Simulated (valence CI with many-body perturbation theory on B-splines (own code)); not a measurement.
E1 line list for Rn⁵³⁺

Calculated by configuration interaction combined with many-body perturbation theory (CI+MBPT): five valence electrons over a frozen Dirac-Fock core [Ar] 3d10, radial functions for each j: 9 s, 9 p, 8 d, 6 f, 3 g, 1 h, with the one-electron correlation potential Σ1, the two-electron term Σ2, the three-electron term Σ3, Breit, model QED; selected CI, second order for the rest (own B-spline code, finite nucleus).

No measured spectrum was set against this ion. As an estimate, large intervals hold to a few tenths of a per cent, small ones and those within an open d or f shell to about a per cent. Among the levels kept, up to 350 cm⁻¹ of a level comes from second order outside the variational space, and about a tenth of that is noise between levels of different J, which matters for small intervals.

Lines 101 to 150 of 208 in falling wavelength, among levels below 635.65 eV, chosen from the strongest by gf and those to the six lowest levels. Wavelengths and rates use the calculated energies. Electric multipoles are in the length gauge, E1 and E2 with the static RPA response of the core. Weak lines are less certain than strong ones. Lines between different terms over intervals too small for the method are left out, as are lines whose strength nearly cancels. The highest levels of a list are the least certain.

Levels are named by their leading jj configuration (3d3/2^4 stands for four electrons in 3d with j = 3/2), which in mixed levels can hold well under half, so a name can repeat and another be missing. Letters in brackets count levels of one name in rising energy.

```tsv
λ vac (nm)	Upper	Lower	A (s⁻¹)	log gf	Branch %
5.943	(4s^2 4p1/2 4p3/2 4d3/2) J=3/2 [b]	(4s^2 4p1/2 4p3/2^2) J=1/2	3.51e+09	-2.13	0.1
5.911	(4s^2 4p1/2 4p3/2 4d3/2) J=1/2 [b]	(4s^2 4p1/2 4p3/2^2) J=1/2	9.20e+08	-3.02	0.0
5.845	(4s 4p1/2^2 4p3/2 4d3/2) J=3/2 [b]	(4s 4p1/2^2 4p3/2^2) J=5/2	1.41e+10	-1.54	1.5
5.769	(4s^2 4p1/2 4p3/2 4d3/2) J=5/2 [b]	(4s^2 4p1/2 4p3/2^2) J=5/2	4.69e+09	-1.85	0.1
5.709	(4s^2 4p1/2 4p3/2 4d3/2) J=3/2 [b]	(4s^2 4p1/2 4p3/2^2) J=5/2	3.68e+09	-2.14	0.1
5.685	(4s^2 4p1/2^2 4f5/2) J=5/2	(4s^2 4p1/2^2 4d5/2) J=5/2	1.41e+10	-1.39	3.8
5.619	(4s 4p1/2^2 4p3/2 4d3/2) J=5/2 [b]	(4s 4p1/2^2 4p3/2^2) J=5/2	6.92e+09	-1.71	0.3
5.595	(4s^2 4p1/2 4p3/2 4d3/2) J=5/2 [b]	(4s^2 4p1/2 4p3/2^2) J=3/2	3.29e+07	-4.03	0.0
5.541	(4s^2 4p1/2 4d3/2^2) J=1/2	(4s^2 4p1/2 4p3/2 4d3/2) J=3/2 [a]	2.30e+10	-1.68	0.6
5.538	(4s^2 4p1/2 4p3/2 4d3/2) J=3/2 [b]	(4s^2 4p1/2 4p3/2^2) J=3/2	9.13e+08	-2.78	0.0
5.511	(4s^2 4p1/2 4p3/2 4d3/2) J=1/2 [b]	(4s^2 4p1/2 4p3/2^2) J=3/2	2.58e+10	-1.63	0.6
5.413	(4s^2 4p1/2 4d3/2^2) J=3/2	(4s^2 4p1/2 4p3/2 4d3/2) J=1/2 [a]	9.11e+09	-1.80	0.1
5.348	(4s^2 4p3/2^3) J=3/2	(4s^2 4p1/2^2 4d3/2) J=3/2	1.41e+07	-4.62	5.6
5.311	(4s^2 4p1/2 4p3/2 4d5/2) J=3/2 [a]	(4s^2 4p1/2 4p3/2^2) J=1/2	3.06e+09	-2.29	0.9
5.297	(4s^2 4p1/2^2 4f7/2) J=7/2	(4s^2 4p1/2^2 4d5/2) J=5/2	2.64e+11	-0.05	99.8
5.290	(4s^2 4p1/2 4p3/2 4d5/2) J=7/2 [a]	(4s^2 4p1/2 4p3/2^2) J=5/2	1.43e+09	-2.32	96.7
5.254	(4s 4p1/2^2 4p3/2 4d5/2) J=3/2 [a]	(4s 4p1/2^2 4p3/2^2) J=3/2	1.51e+11	-0.60	29.9
5.210	(4s 4p1/2^2 4p3/2 4d5/2) J=3/2 [a]	(4s 4p1/2^2 4p3/2^2) J=1/2	4.31e+10	-1.15	8.5
5.123	(4s^2 4p1/2 4p3/2 4d5/2) J=3/2 [a]	(4s^2 4p1/2 4p3/2^2) J=5/2	3.40e+10	-1.27	10.5
5.069	(4s^2 4p1/2 4p3/2 4d5/2) J=5/2 [a]	(4s^2 4p1/2 4p3/2^2) J=5/2	2.11e+11	-0.31	64.9
4.985	(4s^2 4p1/2 4p3/2 4d5/2) J=3/2 [a]	(4s^2 4p1/2 4p3/2^2) J=3/2	2.87e+11	-0.37	88.6
4.972	(4s 4p1/2^2 4p3/2 4d5/2) J=5/2 [a]	(4s 4p1/2^2 4p3/2^2) J=5/2	3.28e+11	-0.14	51.7
4.969	(4s 4p1/2^2 4p3/2 4d5/2) J=1/2	(4s 4p1/2^2 4p3/2^2) J=3/2	5.19e+10	-1.42	7.6
4.939	(4s^2 4p1/2^2 4d5/2) J=5/2	(4s^2 4p1/2^2 4p3/2) J=3/2	4.58e+11	0.00	100.0
4.935	(4s^2 4p1/2 4p3/2 4d5/2) J=5/2 [a]	(4s^2 4p1/2 4p3/2^2) J=3/2	8.20e+10	-0.75	25.2
4.930	(4s 4p1/2^2 4p3/2 4d5/2) J=1/2	(4s 4p1/2^2 4p3/2^2) J=1/2	5.69e+11	-0.38	83.8
4.905	(4s 4p1/2^2 4p3/2 4d5/2) J=3/2 [b]	(4s 4p1/2^2 4p3/2^2) J=3/2	7.04e+10	-0.99	4.3
4.888	(4s^2 4p1/2 4p3/2 4d5/2) J=3/2 [b]	(4s^2 4p1/2 4p3/2^2) J=1/2	5.15e+11	-0.13	78.5
4.867	(4s 4p1/2^2 4p3/2 4d5/2) J=3/2 [b]	(4s 4p1/2^2 4p3/2^2) J=1/2	4.31e+11	-0.21	26.4
4.852	(4s^2 4p1/2 4p3/2 4d5/2) J=1/2	(4s^2 4p1/2 4p3/2^2) J=1/2	7.11e+11	-0.30	84.0
4.848	(4s 4p1/2^2 4p3/2 4d5/2) J=5/2 [b]	(4s 4p1/2^2 4p3/2^2) J=3/2	8.84e+11	0.27	46.1
4.839	(4s 4p1/2^2 4p3/2 4d5/2) J=7/2 [a]	(4s 4p1/2^2 4p3/2^2) J=5/2	5.27e+11	0.17	81.4
4.829	(4s 4p1/2^2 4p3/2 4d5/2) J=3/2 [a]	(4s 4p1/2^2 4p3/2^2) J=5/2	8.34e+10	-0.93	16.4
4.806	(4s^2 4p1/2 4p3/2 4d5/2) J=5/2 [b]	(4s^2 4p1/2 4p3/2^2) J=5/2	1.87e+11	-0.41	13.7
4.787	(4s^2 4p1/2 4p3/2 4d5/2) J=7/2 [b]	(4s^2 4p1/2 4p3/2^2) J=5/2	9.57e+11	0.42	100.0
4.728	(4s^2 4p1/2 4p3/2 4d5/2) J=3/2 [b]	(4s^2 4p1/2 4p3/2^2) J=5/2	1.07e+11	-0.84	16.3
4.685	(4s^2 4p1/2 4p3/2 4d5/2) J=5/2 [b]	(4s^2 4p1/2 4p3/2^2) J=3/2	1.15e+12	0.36	83.8
4.682	(4s 4p1/2^2 4p3/2 4d5/2) J=7/2 [b]	(4s 4p1/2^2 4p3/2^2) J=5/2	4.10e+11	0.03	26.1
4.611	(4s^2 4p1/2 4p3/2 4d5/2) J=3/2 [b]	(4s^2 4p1/2 4p3/2^2) J=3/2	6.03e+08	-3.11	0.1
4.579	(4s^2 4p1/2 4p3/2 4d5/2) J=1/2	(4s^2 4p1/2 4p3/2^2) J=3/2	1.16e+11	-1.14	13.7
4.567	(4s^2 4p1/2^2 4f5/2) J=5/2	(4s^2 4p1/2^2 4d3/2) J=3/2	3.52e+11	-0.18	96.1
4.533	(4s 4p1/2^2 4p3/2 4d5/2) J=3/2 [b]	(4s 4p1/2^2 4p3/2^2) J=5/2	4.24e+10	-1.28	2.6
4.484	(4s 4p1/2^2 4p3/2 4d5/2) J=5/2 [b]	(4s 4p1/2^2 4p3/2^2) J=5/2	5.75e+10	-0.98	3.0
4.411	(4s 4p1/2^2 4p3/2 4d3/2) J=5/2 [a]	(4s^2 4p1/2^2 4d5/2) J=5/2	2.21e+08	-3.41	0.3
4.398	(4s 4p1/2^2 4p3/2 4d3/2) J=3/2 [a]	(4s^2 4p1/2^2 4d5/2) J=5/2	2.16e+08	-3.60	0.2
4.309	(4s 4p1/2^2 4p3/2 4d3/2) J=7/2	(4s^2 4p1/2^2 4d5/2) J=5/2	3.79e+10	-1.07	50.0
4.150	(4s 4p1/2^2 4p3/2 4d3/2) J=3/2 [b]	(4s^2 4p1/2^2 4d5/2) J=5/2	6.67e+09	-2.16	0.7
4.035	(4s 4p1/2^2 4p3/2 4d3/2) J=5/2 [b]	(4s^2 4p1/2^2 4d5/2) J=5/2	3.64e+09	-2.27	0.2
3.765	(4s 4p1/2 4p3/2^3) J=3/2 [a]	(4s^2 4p1/2 4p3/2^2) J=1/2	2.90e+10	-1.61	2.1
3.707	(4s 4p1/2^2 4p3/2 4d3/2) J=5/2 [a]	(4s^2 4p1/2^2 4d3/2) J=3/2	8.26e+09	-1.99	11.7
```

**Question.** How does gf follow from A for the line at 4.787 nm?

**Answer.** gf = 1.4992 × (2J+1)_upper × A / σ², with σ = 2089147 cm⁻¹ and 2J+1 = 8: gf = 2.63.

Cost: the run behind this took 3.8 min on one thread of Arm Neoverse V1. The host was shared, so the time is rough.
